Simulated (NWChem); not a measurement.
|  | SMILES | formula | geometry optimised at |
|---|---|---|---|
| A | [O]=[Os](=[O])(=[O])=[O] | OsO4 | PBE-D3(BJ)/def2-SVP |
| B | BN | BNH4 | PBE0/def2-SVP |
| C | ICI | CH2I2 | PBE0/def2-SVP |
| D | [Sn]([NH2])[SH] | SnNH3S, singlet | PBE0/def2-SVP |

**Question.** Rank by dipole moment, lowest first, as NWChem gives it at Hartree-Fock/def2-TZVP; def2 core potentials past Kr. Flexible species stand in one conformer each, which need not be the lowest.

**Answer.** A (0.00 D), C (1.35 D), B (1.76 D), D (2.25 D)
